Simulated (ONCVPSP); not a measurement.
Before and after: ONCV potential for neptunium

* Element: neptunium (Np)
* Generator: ONCVPSP 4.0.1
* Type: optimised norm-conserving Vanderbilt (ONCV)
* Functional: LDA (Perdew-Zunger)
* Relativity: scalar-relativistic
* Frozen core: [Xe] 4f14 5d10
* Valence charge: 15
* Reference configuration: 5f4 6s2 6p6 6d1 7s2
* Partial waves: 6s+7s: rc 2.05 bohr, ncon 4, nbas 8, qcut 5.6 1/bohr, 2 projectors; 6p: rc 2.45 bohr, ncon 4, nbas 9, qcut 5.4 1/bohr, 1 projector; 6d: rc 2.75 bohr, ncon 5, nbas 8, qcut 3.3 1/bohr, 3 projectors, debl 1 Ha; 5f: rc 1.60 bohr, ncon 3, nbas 8, qcut 10.3 1/bohr, 2 projectors, debl 0.5 Ha
* Local potential: polynomial inside 1.00 bohr (lpopt 5, dvloc0 0 Ha)
* Core correction: polynomial model core, fcfact 0.55

All-electron outer shells of the reference configuration (LDA (Perdew-Zunger), scalar-relativistic, ld1.x):

| shell | level (eV) | outermost node (bohr) | outermost maximum (bohr) |
| --- | --- | --- | --- |
| 5d | -104.67 | 0.42 | 0.78 |
| 6s | -50.18 | 0.76 | 1.31 |
| 6p | -24.13 | 0.87 | 1.58 |
| 7s | -4.48 | 1.71 | 3.38 |
| 5f | -4.41 | 0.43 | 1.02 |
| 6d | -2.42 | 1.05 | 2.38 |

Change: f: rc 1.88.

Cutoffs: the cutoffs (Ha) at which the residual kinetic energy of the hardest occupied pseudo-wave falls to 1 and 0.1 mHa per electron; they do not see the model core or the augmentation charge, which bear on the density cutoff. Errors are all-electron minus pseudo energies relative to the spin-unpolarised reference configuration.

How do hardness, ghosts and transferability respond?

The potential gets softer (41 Ha and 46 Ha → 37 Ha and 42 Ha); both files keep a bound ghost (p, s); the errors of the 3 common tests hardly move. A larger radius leaves more room for a smooth pseudo-wave, so fewer plane waves are needed.

| quantity | base | changed |
| --- | --- | --- |
| cutoff, loose | 41 Ha | 37 Ha |
| cutoff, tight | 46 Ha | 42 Ha |
| loose cutoff by channel | s 12 Ha, p 9.1 Ha, d 4.8 Ha, f 41 Ha | s 12 Ha, p 9.1 Ha, d 4.8 Ha, f 37 Ha |
| bound ghosts | s, p | s, p |
| GHOST(+) flags under 300 eV | d at 49.8 eV, s at 161.2 eV | d at 49.8 eV, s at 161.2 eV |
| tests with a reliable result | 3 of 4 | 3 of 4 |
| error for 5f4 6s2 6p6 6d1 7s1, meV [ΔE 7.05 eV] | -4.0 | -4.1 |
| error for 5f4 6s2 6p6 6d1 7s0, meV [ΔE 19.61 eV] | -11 | -11 |
| error for 5f4 6s2 6p5 6d1 7s2, meV [ΔE 28.60 eV] | -51 | -50 |
| s: phases at 2.08 bohr within 0.05 rad from the reference energy up to (Ha; the scan ends near 5) | to the end of the scan | to the end of the scan |
| p: phases at 2.49 bohr within 0.05 rad from the reference energy up to (Ha; the scan ends near 5) | 0.4 | 0.4 |
| d: phases at 2.79 bohr within 0.05 rad from the reference energy up to (Ha; the scan ends near 5) | to the end of the scan | to the end of the scan |
| rms error of d²Exc/dni dnj with the model core, mHa | 0.73 | 0.86 |

 A true bound ghost makes a file unfit for plane-wave use even where its test errors are small: the radial tests pick states by their node count and pass the ghost by.

The phases are scanned on a grid, which can step over a narrow ghost, so a range of agreement may be shorter than given.

Time and hardware: of two timed runs behind this, the shorter took 4.9 s of wall time and the longer 5 s, on one thread (processor not recorded).
